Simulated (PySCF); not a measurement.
# Cost of property runs on Cu(AsH3)(SeMe), CH$_{6}$AsCuSe

Geometry (Å), atoms numbered from 1 in this order:
```xyz
10

Cu    0.291   -0.802    0.136
As    0.318   -0.823    2.469
H     1.054    0.162    3.298
H     0.828   -1.980    3.242
H    -0.910   -0.709    3.292
Se    0.267   -0.820   -2.153
C    -0.378    1.004   -2.516
H    -1.372    1.123   -2.092
H    -0.413    1.125   -3.595
H     0.315    1.719   -2.080
```

Runs (PySCF with density-fitted X2C routines, SCF included, shared hosts):
```
run                         property                                                                             level  basis functions                                        hardware
  1                   NMR shieldings  PBE0/pcJ-1 (dyall-v2z on As, dyall-v2z on Cu, dyall-v2z on Se), non-relativistic              345  1 thread of an Intel Xeon 6975P-C, shared host
  2                   NMR shieldings        PBE0/pcJ-1 (dyall-v2z on As, dyall-v2z on Cu, dyall-v2z on Se), scalar X2C              345  1 thread of an Intel Xeon 6975P-C, shared host
  3  spin–spin couplings from atom 6  PBE0/pcJ-1 (dyall-v2z on As, dyall-v2z on Cu, dyall-v2z on Se), non-relativistic              345  1 thread of an Intel Xeon 6975P-C, shared host
```

Q: Roughly how long does each take and how much memory does it need?

A: 
```json
{"run": "1", "wall time": "84 s", "peak memory (GiB)": "1.6", "scalar SCF cycles": "14", "cycles in spinor form": "0"}
{"run": "2", "wall time": "2.1 min", "peak memory (GiB)": "1.7", "scalar SCF cycles": "15", "cycles in spinor form": "0"}
{"run": "3", "wall time": "2.6 min", "peak memory (GiB)": "1.4", "scalar SCF cycles": "14", "cycles in spinor form": "2"}
```

Times from shared hosts are rough. Couplings, EPR and core holes use the spinor form of the SCF at every level.
